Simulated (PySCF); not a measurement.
These are PBE-D3(BJ)/def2-TZVP // B3LYP-D3(BJ)/def2-TZVP in PySCF values and carry that method's errors. Isolated molecules, 0 K electronic values unless said otherwise. 

Reference species (SMILES): `B=B[SiH3]` (neutral, multiplicity 1).

```
Property                   Value
----------------------  --------
S1 oscillator strength     0.004
HOMO–LUMO gap           -0.26 eV
LUMO                    -5.18 eV
```

After one change: the S1 oscillator strength hardly moves; the HOMO–LUMO gap goes up by 3.63 eV; the LUMO rises by 2.41 eV.

Task: What was changed between the two runs? The new species is one of these.
(A) `BB=[SiH2]`
(B) `B1B[SiH2]1`
(C) `[H]/B=[SiH]\B`

Result: B, `B1B[SiH2]1`
